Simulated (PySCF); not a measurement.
A mixed set of molecules.

All values: CAM-B3LYP/def2-SVPD (PySCF) at GFN2-xTB geometries, gas phase, one conformer each. Core orbitals are frozen in the response; Δα² is half the sum of the squared differences of the principal polarisabilities.

Question: Rank by mean static polarisability, lowest first.
A. `C(O)(C1CC(=N)C1)=O`
B. `Cc1cc(CF)no1`
C. `FC(=C)C`
D. `c1(cccc(p1)F)C#N`
E. `ClC1=PC=PC=P1`
F. `O=C(C#C)O`

Answer: C (5.79 Å³), F (6.18 Å³), B (10.00 Å³), A (10.50 Å³), D (14.40 Å³), E (18.21 Å³).

Question: Rank by polarisability anisotropy Δα, lowest first.
A. `[CH3:1][c:2]1[cH:3][c:4]([CH2:5][F:6])[n:7][o:8]1` with C3–C4–C5–F6 -24°
B. `[N:1]#[C:2]/[CH:3]=[CH:4]/[SiH2:5][OH:6]` with C3–C4–Si5–O6 8°, C4–Si5–O6–H 65°
C. `[OH:1][SiH:2]1[NH:3][SiH2:4][NH:5]1` with H–O1–Si2–N3 48°, O1–Si2–N3–Si4 -125°, Si2–N3–Si4–N5 8°, N3–Si4–N5–Si2 -8°, O1–Si2–N5–Si4 125°
D. `c1(pc(C#N)ccc1)F`
E. `[O:1]=[CH:2][NH:3][C@@H:4]1[CH:5]=[CH:6][C@H:7]1[F:8]` with O1–C2–N3–C4 1°, C2–N3–C4–C5 -132°
F. `[NH:1]=[C:2]1[CH2:3][CH:4]([C:5](=[O:6])[OH:7])[CH2:8]1` with C3–C4–C5–O6 -77°, C4–C5–O7–H -178°

Answer: C (2.27 Å³), E (3.76 Å³), F (4.31 Å³), A (5.19 Å³), B (7.01 Å³), D (9.90 Å³).

Question: Rank by dipole moment, lowest first.
A. `[OH:1][SiH:2]1[NH:3][SiH2:4][NH:5]1` with H–O1–Si2–N3 48°, O1–Si2–N3–Si4 -125°, Si2–N3–Si4–N5 8°, N3–Si4–N5–Si2 -8°, O1–Si2–N5–Si4 125°
B. `c1ccc(F)pc1C#N`
C. `[CH3:1][c:2]1[cH:3][c:4]([CH2:5][F:6])[n:7][o:8]1` with C3–C4–C5–F6 -24°
D. `[O:1]=[CH:2][NH:3][C@@H:4]1[CH:5]=[CH:6][C@H:7]1[F:8]` with O1–C2–N3–C4 1°, C2–N3–C4–C5 -132°
E. `[CH:1]#[C:2][C:3](=[O:4])[OH:5]` with C2–C3–O5–H 180° (propiolic acid)
F. `Clc1pcpcp1`

Answer: A (1.16 D), F (1.54 D), E (1.84 D), C (2.34 D), B (4.63 D), D (5.01 D).

All values together:

```csv
SMILES,formula,μ (D),HOMO (eV),LUMO (eV),α (Å³),Δα (Å³),electrons,α per electron (Å³)
Cc1cc(CF)no1,C5H6FNO,2.34,-8.87,0.62,10.00,5.19,60,0.167
Clc1pcpcp1,C3H2ClP3,1.54,-8.45,-1.76,18.21,11.68,82,0.222
O[SiH]1N[SiH2]N1,H6N2OSi2,1.16,-8.51,0.86,9.51,2.27,56,0.170
C=C(C)F,C3H5F,1.71,-8.82,1.35,5.79,2.55,32,0.181
N=C1CC(C(=O)O)C1,C5H7NO2,3.20,-8.81,0.76,10.50,4.31,60,0.175
N#Cc1cccc(F)p1,C6H3FNP,4.63,-9.06,-1.71,14.40,9.90,70,0.206
N#C/C=C/[SiH2]O,C3H5NOSi,3.74,-9.69,-0.89,10.50,7.01,52,0.202
C#CC(=O)O,C3H2O2,1.84,-9.99,-0.50,6.18,4.32,36,0.172
O=CN[C@@H]1C=C[C@H]1F,C5H6FNO,5.01,-9.11,0.40,10.12,3.76,60,0.169
ClC=C(Cl)Cl,C2HCl3,0.94,-8.78,0.14,9.96,5.54,64,0.156
```

Conformers: `[CH3:1][c:2]1[cH:3][c:4]([CH2:5][F:6])[n:7][o:8]1` with C3–C4–C5–F6 -24°; `[OH:1][SiH:2]1[NH:3][SiH2:4][NH:5]1` with H–O1–Si2–N3 48°, O1–Si2–N3–Si4 -125°, Si2–N3–Si4–N5 8°, N3–Si4–N5–Si2 -8°, O1–Si2–N5–Si4 125°; `[NH:1]=[C:2]1[CH2:3][CH:4]([C:5](=[O:6])[OH:7])[CH2:8]1` with C3–C4–C5–O6 -77°, C4–C5–O7–H -178°; `[N:1]#[C:2]/[CH:3]=[CH:4]/[SiH2:5][OH:6]` with C3–C4–Si5–O6 8°, C4–Si5–O6–H 65°; `[CH:1]#[C:2][C:3](=[O:4])[OH:5]` with C2–C3–O5–H 180°; `[O:1]=[CH:2][NH:3][C@@H:4]1[CH:5]=[CH:6][C@H:7]1[F:8]` with O1–C2–N3–C4 1°, C2–N3–C4–C5 -132°.

Q: How closely does the mean polarisability follow the number of electrons in this set?

A: The correlation coefficient is 0.93; α per electron runs from 0.156 to 0.222 Å³.

Run times: 10 timed runs behind this (TDDFT CAM-B3LYP/def2-SVPD; inputs of 6 to 15 atoms) needed 7.6 s to 3.2 min of wall time each (median 34 s), on one thread of various Arm Neoverse and Intel Xeon processors (where recorded). Some hosts were shared, so the times are rough.
